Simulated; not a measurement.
The fermium ion Fm3+, 97 electrons, occupied as [Rn] 5f11.

Method: Dirac Kohn-Sham, exchange-only LDA, spin-unpolarised, spherical densities, finite nucleus; open shells are shared between the two j in proportion to 2j + 1; Fermi nuclear charge, rms radius 5.89 fm (estimated from 0.836 A^(1/3) + 0.57 fm); computed with a radial shooting solver on a logarithmic mesh with Libxc functionals.

Energy parts (hartree):
| part | energy |
|---|---|
| total | -34851.8653 |
| kinetic | 44846.8493 |
| electron-nucleus | -91910.9414 |
| Hartree | 12744.3286 |
| exchange | -532.1018 |

Orbitals (lengths in bohr, moments of r in powers of bohr; <r^-3> diverges for s and p1/2):
orbital     occ.  eigenvalue (hartree)   <1/r>  <r^-3>  small-component weight
1s1/2          2             -5220.716   143.3       -                1.55e-01
2s1/2          2             -1008.262   36.99       -                3.72e-02
2p1/2          2             -976.9587   37.08       -                3.75e-02
2p3/2          4             -762.3473   25.11   48030                3.05e-02
3s1/2          2             -261.8293   13.31       -                1.29e-02
3p1/2          2             -247.1101   13.25       -                1.29e-02
3p3/2          4             -196.5979   10.07   12360                1.08e-02
3d3/2          4             -173.2722   9.976    2220                1.07e-02
3d5/2          6             -163.5579   9.395    1619                1.03e-02
4s1/2          2             -70.51317   5.715       -                4.85e-03
4p1/2          2             -63.63297   5.614       -                4.75e-03
4p3/2          4             -49.91237   4.520    3414                3.95e-03
4d3/2          4             -38.99844   4.350   586.4                3.73e-03
4d5/2          6             -36.56182   4.145   414.6                3.55e-03
4f5/2          6             -22.16525   3.908   107.6                3.21e-03
4f7/2          8             -21.48833   3.831   99.48                3.13e-03
5s1/2          2             -17.00642   2.601       -                1.69e-03
5p1/2          2             -14.14918   2.492       -                1.59e-03
5p3/2          4             -10.56990   2.071   884.7                1.28e-03
5d3/2          4              -6.37566   1.852   130.4                1.07e-03
5d5/2          6              -5.84550   1.769   90.33                9.98e-04
5f5/2    4.71429              -1.25838   1.265   12.82                5.47e-04
5f7/2    6.28571              -1.18179   1.227   11.47                5.19e-04
6s1/2          2              -3.21251   1.087       -                4.15e-04
6p1/2          2              -2.34713  0.9708       -                3.36e-04
6p3/2          4              -1.77057  0.7931   133.2                2.38e-04
6d3/2          0              -0.85154  0.5547   10.38                1.14e-04
6d5/2          0              -0.81040  0.5279   6.960                1.04e-04
6f5/2          0              -0.31327  0.2384  0.3290                2.31e-05
6f7/2          0              -0.31126  0.2368  0.3249                2.35e-05
7s1/2          0              -0.86855  0.4325       -                7.78e-05
7p1/2          0              -0.67159  0.3733       -                6.01e-05
7p3/2          0              -0.57876  0.3263   23.31                4.90e-05

The highest occupied level is 5f7/2 at -32.158 eV. The electron density at the nucleus is 1.212e+07 e/bohr^3. Summed over all electrons, <r^2> = 48.44 bohr^2, which gives a Langevin (diamagnetic) susceptibility term of -38.4 x 10^-6 cm^3/mol. For comparison, the ionisation energy in NIST's Atomic Spectra Database is 39.3 eV (semi-empirical). In exact Kohn-Sham theory the highest level is minus the ionisation energy, but local and semilocal functionals leave it too shallow, through self-interaction and a potential that decays too fast; potentials with the right tail come closer.

Beside tabulated values, note that spin-unpolarised runs miss the spin-polarisation part of the exchange energy of open shells.

The run behind this took 0.22 s on one thread (processor not recorded).
